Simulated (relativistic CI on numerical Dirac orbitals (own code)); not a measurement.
Calculated levels, Ds⁷³⁺

Computed by Dirac-Coulomb-Breit CI, KLI orbitals optimised for each configuration, QED by a radiative potential, unscaled Slater integrals (own radial code, finite nucleus).

CI space (outside the closed core [Ar] 3d10): 4s²4p⁶4d, 4s²4p⁶4f, 4s²4p⁵4d², 4s²4p⁵4d4f, 4s4p⁶4d², 4s4p⁶4d4f, 4s²4p⁶5s, 4s²4p⁶5p, 4s²4p⁵4d5s, 4s²4p⁶5d, 4s²4p⁶5f, 4s²4p⁶5g, 4s²4p⁵4d5p, 4p⁶4d²4f, 4s4p⁶4f5s, 4s²4p⁵4d5d, 4s²4p⁶6s, 4p⁶4d³, 4p⁵4d⁴, 4p⁵4d³4f, 4p⁶4d4f², 4p⁶4f³, 4p⁵4d²4f², 4p⁵4d4f³, 4p⁶4f²5s, 4s4p⁶4f², 4s4p⁵4f³, 4s4p⁶4f5p, 4s4p⁵4f²5p, 4p⁶4f²5p. Double excitations out of closed p, d and f shells are left out; levels of such configurations are missing from the list, as are those of other unlisted configurations, and high levels can miss mixing partners. These lack a partner that the ground configuration has and come out too high: 4s²4p⁵4d5s, 4s²4p⁵4d5p, 4s²4p⁵4d5d, 4s²4p⁶5d, 4s²4p⁶5f.

The lowest level is 4s²4p⁶4d ²D3/2, with 100 % of that term; Hund's rules for 4s²4p⁶4d give ²D with J = 3/2, in agreement.

```
No.  Configuration  Term     J  E (10³ cm⁻¹)    %  Lifetime (s)       jj configuration (%)
  1       4s²4p⁶4d    ²D   3/2           0.0  100                              4d3/2 (100)
  2       4s²4p⁶4d    ²D   5/2        1208.7  100      5.33e-08                4d5/2 (100)
  3      4s²4p⁵4d²   ⁴D°   3/2        2357.3   34      8.20e-11      4p3/2^3 4d3/2^2 (100)
  4      4s²4p⁵4d²   ⁴D°   1/2        2394.2   76      1.29e-11       4p3/2^3 4d3/2^2 (98)
  5      4s²4p⁵4d²   ⁴F°   5/2        2413.1   31      2.37e-11       4p3/2^3 4d3/2^2 (99)
  6      4s²4p⁵4d²   ²G°   7/2        2423.6   35      1.25e-07      4p3/2^3 4d3/2^2 (100)
  7      4s²4p⁵4d²   ²P°   3/2        2555.6   37      6.09e-11       4p3/2^3 4d3/2^2 (99)
  8      4s²4p⁵4d²   ⁴D°   5/2        3520.6   47      4.95e-10   4p3/2^3 4d3/2 4d5/2 (99)
  9      4s²4p⁵4d²   ⁴G°   9/2        3561.2   69      3.92e-08  4p3/2^3 4d3/2 4d5/2 (100)
 10      4s²4p⁵4d²   ⁴F°   7/2        3578.8   43      2.77e-11   4p3/2^3 4d3/2 4d5/2 (99)
 11      4s²4p⁵4d²   ⁴D°   3/2        3610.5   47      1.31e-11   4p3/2^3 4d3/2 4d5/2 (99)
 12      4s²4p⁵4d²   ⁴P°   5/2        3614.5   37      2.51e-11  4p3/2^3 4d3/2 4d5/2 (100)
 13      4s²4p⁵4d²   ²H°  11/2        3625.8   76      2.80e-05  4p3/2^3 4d3/2 4d5/2 (100)
 14      4s²4p⁵4d²   ²G°   7/2        3634.9   45      6.06e-10  4p3/2^3 4d3/2 4d5/2 (100)
 15      4s²4p⁵4d²   ²S°   1/2        3668.4   36      3.82e-09  4p3/2^3 4d3/2 4d5/2 (100)
 16      4s²4p⁵4d²   ²G°   7/2        3705.6   34      7.07e-11   4p3/2^3 4d3/2 4d5/2 (99)
 17      4s²4p⁵4d²   ⁴D°   5/2        3709.3   47      3.18e-11   4p3/2^3 4d3/2 4d5/2 (98)
 18      4s²4p⁵4d²   ⁴S°   3/2        3732.5   39      4.72e-11  4p3/2^3 4d3/2 4d5/2 (100)
 19      4s²4p⁵4d²   ²G°   9/2        3740.1   66      1.02e-06  4p3/2^3 4d3/2 4d5/2 (100)
 20      4s²4p⁵4d²   ²F°   5/2        3780.9   47      1.16e-12   4p3/2^3 4d3/2 4d5/2 (60)
 21      4s²4p⁵4d²   ²D°   3/2        3927.1   47      1.99e-13   4p3/2^3 4d3/2 4d5/2 (99)
 22      4s²4p⁵4d²   ²P°   1/2        3995.3   74      1.73e-13   4p3/2^3 4d3/2 4d5/2 (98)
 23       4s²4p⁶4f   ²F°   5/2        4228.8   58      1.27e-13                 4f5/2 (58)
 24       4s²4p⁶4f   ²F°   7/2        4391.7   91      2.41e-12                 4f7/2 (91)
 25      4s²4p⁵4d²   ⁴G°  11/2        4762.8   76      2.88e-08      4p3/2^3 4d5/2^2 (100)
 26      4s²4p⁵4d²   ²D°   5/2        4807.8   53      3.47e-10      4p3/2^3 4d5/2^2 (100)
 27      4s²4p⁵4d²   ⁴F°   9/2        4832.3   52      2.65e-08      4p3/2^3 4d5/2^2 (100)
 28      4s²4p⁵4d²   ²F°   7/2        4869.8   49      2.39e-12       4p3/2^3 4d5/2^2 (97)
 29      4s²4p⁵4d²   ²P°   1/2        4892.5   60      9.08e-11      4p3/2^3 4d5/2^2 (100)
 30      4s²4p⁵4d²   ²P°   3/2        5031.8   55      1.06e-09      4p3/2^3 4d5/2^2 (100)
 31      4s²4p⁵4d²   ²F°   7/2        5050.3   46      3.20e-13       4p3/2^3 4d5/2^2 (94)
 32      4s²4p⁵4d²   ²P°   3/2        5174.4   57      1.96e-13       4p3/2^3 4d5/2^2 (99)
 33      4s²4p⁵4d²   ²D°   5/2        5203.6   58      1.46e-13       4p3/2^3 4d5/2^2 (98)
 34     4s²4p⁵4d4f    ⁴G   5/2        6229.5   82      7.54e-12  4p3/2^3 4d3/2 4f5/2 (100)
 35     4s²4p⁵4d4f    ²I  11/2        6328.5   48      2.24e-11  4p3/2^3 4d3/2 4f5/2 (100)
 36     4s²4p⁵4d4f    ⁴H   7/2        6343.5   35      4.23e-12   4p3/2^3 4d3/2 4f5/2 (97)
 37     4s²4p⁵4d4f    ⁴F   3/2        6370.0   33      6.47e-13  4p3/2^3 4d3/2 4f5/2 (100)
 38     4s²4p⁵4d4f    ⁴D   1/2        6374.6   62      6.52e-13   4p3/2^3 4d3/2 4f5/2 (99)
 39     4s²4p⁵4d4f    ⁴H   9/2        6384.6   31      2.03e-11  4p3/2^3 4d3/2 4f5/2 (100)
 40     4s²4p⁵4d4f    ²D   5/2        6389.7   29      7.14e-13   4p3/2^3 4d3/2 4f5/2 (99)
 41     4s²4p⁵4d4f    ²F   7/2        6416.1   32      7.54e-13  4p3/2^3 4d3/2 4f5/2 (100)
 42     4s²4p⁵4d4f    ⁴F   3/2        6463.1   68      3.21e-13   4p3/2^3 4d3/2 4f5/2 (96)
 43     4s²4p⁵4d4f    ⁴F   5/2        6471.6   31      3.11e-13   4p3/2^3 4d3/2 4f5/2 (98)
 44     4s²4p⁵4d4f    ²H   9/2        6511.3   39      2.88e-13   4p3/2^3 4d3/2 4f5/2 (99)
 45     4s²4p⁵4d4f    ⁴G   7/2        6529.6   30      2.79e-13   4p3/2^3 4d3/2 4f5/2 (99)
 46     4s²4p⁵4d4f    ⁴P   1/2        6550.7   43      4.93e-13   4p3/2^3 4d3/2 4f5/2 (96)
 47     4s²4p⁵4d4f    ²D   5/2        6600.7   35      3.97e-13   4p3/2^3 4d3/2 4f5/2 (99)
 48     4s²4p⁵4d4f    ²P   3/2        6615.5   29      4.12e-13   4p3/2^3 4d3/2 4f5/2 (97)
 49     4s²4p⁵4d4f    ⁴D   7/2        6734.7   28      9.77e-13   4p3/2^3 4d3/2 4f7/2 (99)
 50     4s²4p⁵4d4f    ²H  11/2        6765.8   37      1.01e-12   4p3/2^3 4d3/2 4f7/2 (99)
 51     4s²4p⁵4d4f    ⁴F   9/2        6784.5   39      9.63e-13   4p3/2^3 4d3/2 4f7/2 (98)
 52     4s²4p⁵4d4f    ⁴I  13/2        6813.2   46      1.39e-12   4p3/2^3 4d3/2 4f7/2 (96)
 53     4s²4p⁵4d4f    ⁴D   7/2        6820.4   30      9.37e-13   4p3/2^3 4d3/2 4f7/2 (99)
 54     4s²4p⁵4d4f    ²F   5/2        6820.5   39      9.25e-13   4p3/2^3 4d3/2 4f7/2 (96)
 55     4s²4p⁵4d4f    ²G   9/2        6841.3   37      1.05e-12   4p3/2^3 4d3/2 4f7/2 (98)
 56     4s²4p⁵4d4f    ²F   5/2        6877.5   50      1.03e-12   4p3/2^3 4d3/2 4f7/2 (98)
 57     4s²4p⁵4d4f    ⁴G   9/2        6883.2   30      1.19e-12   4p3/2^3 4d3/2 4f7/2 (97)
 58     4s²4p⁵4d4f    ²D   3/2        6895.2   27      9.33e-13   4p3/2^3 4d3/2 4f7/2 (97)
 59     4s²4p⁵4d4f    ²G   7/2        6895.2   41      1.01e-12   4p3/2^3 4d3/2 4f7/2 (97)
 60     4s²4p⁵4d4f    ⁴H  11/2        6918.0   35      1.33e-12   4p3/2^3 4d3/2 4f7/2 (97)
 61     4s²4p⁵4d4f    ²G   7/2        6920.2   30      1.01e-12   4p3/2^3 4d3/2 4f7/2 (97)
 62     4s²4p⁵4d4f    ²D   3/2        6929.3   44      9.79e-13   4p3/2^3 4d3/2 4f7/2 (96)
 63     4s²4p⁵4d4f    ⁴P   5/2        6948.6   36      8.61e-13   4p3/2^3 4d3/2 4f7/2 (99)
 64     4s²4p⁵4d4f    ²P   1/2        6956.6   47      1.02e-12   4p3/2^3 4d3/2 4f7/2 (96)
 65     4s²4p⁵4d4f    ⁴F   5/2        7563.6   31      4.73e-13   4p3/2^3 4d5/2 4f5/2 (99)
 66     4s²4p⁵4d4f    ⁴F   7/2        7577.2   38      4.50e-13   4p3/2^3 4d5/2 4f5/2 (98)
 67     4s²4p⁵4d4f    ⁴P   3/2        7581.5   40      5.10e-13   4p3/2^3 4d5/2 4f5/2 (99)
 68     4s²4p⁵4d4f    ⁴H  11/2        7594.5   42      4.27e-13   4p3/2^3 4d5/2 4f5/2 (99)
 69     4s²4p⁵4d4f    ⁴G   9/2        7614.5   41      4.36e-13   4p3/2^3 4d5/2 4f5/2 (97)
 70     4s²4p⁵4d4f    ²F   5/2        7631.4   36      4.77e-13   4p3/2^3 4d5/2 4f5/2 (97)
```

Energies count from the lowest computed level; ° marks odd parity; lifetimes are radiative, by E1, M1, E2, M2, E3 decay to levels of this space only. Filled j subshells are mostly left out of the jj labels.

The mean weight of the leading LS term, summed over parents, in these 70 levels is 47 %, and that of the leading jj configuration (from the same eigenvectors) 97 %, so jj coupling describes them better and the LS labels are nominal.

At this charge energies of transitions that change n are usually good to better than 1 %, and those within a shell (Δn = 0) to a few per cent.

LS names give the leading component of a level, which can be under half, so a name can repeat, a term be missing and a line seem to break the LS rules.

The calculation behind this took 11 s (wall time) on one thread of AMD EPYC 9R45 (Zen 5). The host was shared with other jobs.
